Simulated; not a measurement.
## Abstraction of H: C3H7N + GeH3(SnH2) → C3H6N + GeH3(SnH3)

Species: C3H7N (N-methylethenamine) `C=CNC`, singlet; GeH3(SnH2), doublet; C3H6N `C=C[N]C`, doublet; GeH3(SnH3), singlet. A radical takes H: the energy is the difference in strength between the N–H bond broken and the Sn–H bond made.

Shapes, held fixed at every level: PBE0-D4/def2-TZVP. Flexible molecules stand in one conformer, not always the lowest. Programs: an electronic-structure code. The zero-point and thermal change to 298 K, harmonic and unscaled (PBE0-D4/def2-TZVP), is -17.0 kJ/mol.

```
               level                    kind  ΔH(298 K) (kJ/mol) core time (sum over the molecules)
         HF/def2-SVP            Hartree–Fock                +1.3                                  –
       HF/def2-TZVPP            Hartree–Fock                -2.7                                  –
r2SCAN-D4/def2-TZVPP                meta-GGA               +30.2                               52 s
 B3LYP-D4/def2-TZVPP           global hybrid               +36.2                               42 s
 BHLYP-D4/def2-TZVPP           global hybrid               +30.2                               34 s
  wB97M-V/def2-TZVPP  range-separated hybrid               +42.7                            1.9 min
  wB97X-V/def2-TZVPP  range-separated hybrid               +31.0                               85 s
   B2PLYP/def2-TZVPP           double hybrid               +41.8                               52 s
```

B2PLYP/def2-TZVPP gives ΔH(298 K) = +41.8 kJ/mol; the levels span -2.7 to +42.7. They disagree on the sign: 7 of 8 are positive. The median of the levels is +30.6. No measured value is set beside it here. Spin contamination: C3H6N (⟨S²⟩ up to 0.96). Open shells run unrestricted. For atoms past krypton def2 sets carry core potentials with scalar relativity. Relativity is left out for Ge. Outer-core shells of Ge, Sn are correlated, in sets that cover them unevenly. Core time is wall time times threads, on shared x86 and Arm servers, and rough.

Timing: 36 timed runs behind this (inputs of 7 to 11 atoms) took 2.1 s to 2.9 min of wall time each (median 6.5 s), on 2 to 4 threads of AMD EPYC 7R13 or Arm Neoverse V1 (where recorded), plus one NVIDIA H100 GPU for one of the runs. Among them: BHLYP-D4/def2-TZVPP single point (4 runs), 2.1 to 5.5 s each on 2 to 4 threads; PBE0-D4/def2-TZVP vibrational analysis (4 runs), 66 s to 2.2 min each on 2 to 4 threads. Launch command of the longest: `dft run in.yaml --threads 4 --pin off --events-out ev --progress --plain --max-ram 10444MiB`. This isn't a like-for-like benchmark. Some hosts and some GPUs were shared, and the program was a development build.
